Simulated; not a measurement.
All-electron atom: B in [He] 2s2 2p1 (the NIST ground configuration). Calculated with a radial shooting solver on a logarithmic mesh with Libxc functionals: Dirac Kohn-Sham, PBE, spin-unpolarised, spherical densities, finite nucleus; open shells fill j = l - 1/2 first; Fermi nuclear charge, rms radius 2.406 fm.

Normalised radial functions P(r) = r R(r) (large component), r in bohr:

```
   r/bohr * 2p1/2 (the largest magnitude, 0.627, reaches the edge; | marks zero)
  0.02641 *
  0.03278 *
  0.04068 *
  0.05049 |*
  0.06266 |*
  0.07715 |*
  0.09575 | *
   0.1188 |  *
   0.1475 |    *
    0.183 |      *
   0.2272 |        *
   0.2819 |            *
   0.3499 |                *
   0.4343 |                      *
   0.5347 |                            *
   0.6636 |                                  *
   0.8236 |                                         *
    1.022 |                                                *
    1.269 |                                                    *
    1.575 |                                                      *
    1.954 |                                                    *
    2.425 |                                              *
     3.01 |                                      *
    3.706 |                             *
      4.6 |                   *
    5.709 |           *
    7.085 |     *
    8.793 |  *
```

2p1/2: eigenvalue -3.608 eV, 0 radial nodes, <r> = 2.30 bohr, 90 % of the charge inside 3.97 bohr.

The calculation behind this took 0.08 s of wall time on one thread (processor not recorded).
